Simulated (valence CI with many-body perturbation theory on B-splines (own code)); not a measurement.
# Cn38+: one-electron terms

Method: valence CI with perturbative core correlation (CI+MBPT): six valence electrons over a frozen Dirac-Fock core [Xe] 4f14, radial functions for each j: 7 s, 7 p, 8 d, 6 f, 4 g, 1 h, with the one-electron correlation potential Σ1, the two-electron term Σ2, the three-electron term Σ3, Breit, model QED; selected CI, second order for the rest, scaled by the run's own slope (own B-spline code, finite nucleus).

No measured spectrum was set against this ion. As an estimate, large intervals hold to a few tenths of a per cent, small ones and those within an open d or f shell to about a per cent. Not all symmetries were solved, so the list stops early. Among the levels kept, up to 450 cm⁻¹ of a level comes from second order outside the variational space, and about a tenth of that is noise between levels of different J, which matters for small intervals. Only levels of the ground parity were solved; by the run's estimate the other parity begins above the list, which can be wrong where configurations are misplaced. The start configuration was taken from a lighter ion of the sequence.

These are the spectroscopic orbitals of the CI (the correlating ones are not listed), shaped by the core and the other valence electrons. h is the expectation value of the core's Dirac-Fock operator, without the valence repulsion; Σ1 is computed up to l = 3 at one energy for each symmetry, that of its lowest orbital but kept below the first core excitation, so for empty shells it is not the orbital's own correlation shift; Breit and QED include the response of the core, and the two lowest orbitals of each symmetry also the frequency dependence of Breit exchange, which makes a step in that column.

```csv
Orbital,h (hartree),Σ1 (cm⁻¹),Breit (cm⁻¹),QED (cm⁻¹),⟨r⟩ (bohr)
6s1/2,-47.024,-16057,8913,6411,0.7441
7s1/2,-31.311,-6453,4796,3482,1.120
8s1/2,-22.401,-3424,2825,2093,1.574
6p1/2,-44.916,-16249,13253,1272,0.7610
7p1/2,-30.138,-6821,7322,714,1.145
8p1/2,-21.678,-3672,4286,436,1.608
6p3/2,-40.584,-10401,5100,1309,0.8500
7p3/2,-27.752,-4892,2981,772,1.248
8p3/2,-20.214,-2773,2231,483,1.728
5d3/2,-59.697,-21850,10661,-1026,0.5192
6d3/2,-37.36,-10309,4911,-344,0.8745
7d3/2,-25.891,-5214,2770,-184,1.298
5d5/2,-58.134,-19472,6492,-373,0.5360
6d5/2,-36.597,-10208,3149,-68.2,0.8946
7d5/2,-25.456,-5210,1853,-31.1,1.322
5f5/2,-50.138,-38544,2850,-1066,0.5540
6f5/2,-32.719,-11280,1553,-440,0.9410
5f7/2,-49.711,-32430,884,-769,0.5610
6f7/2,-32.495,-10659,600,-305,0.9486
5g7/2,-42.032,,-292,-588,0.5691
5g9/2,-41.957,,-1195,-504,0.5716
```

Among the shells of the start configuration 5d6, Σ1 is largest in size for 5d3/2, where it is 0.17 % of h.

Lowest root of each symmetry, sizes in configuration state functions:

| J | Parity | Roots | Reference | Variational | Second order | Change by selected CI (cm⁻¹) | Change by second order (cm⁻¹) |
| --- | --- | --- | --- | --- | --- | --- | --- |
| 0 | even | 5 | 9 | 23874 | 671269 | -39485 | -37 |
| 1 | even | 4 | 15 | 34184 | 1587736 | -32775 | -83 |
| 2 | even | 8 | 25 | 33754 | 2653195 | -33411 | -317 |
| 3 | even | 6 | 23 | 31917 | 3281137 | -30785 | -321 |
| 4 | even | 7 | 19 | 32663 | 3552565 | -30982 | -425 |
| 5 | even | 2 | 10 | 31012 | 3221832 | -31559 | -277 |

The calculation behind this took 38 min on one thread of Intel Xeon at 2.3 GHz. The host was shared with other jobs.
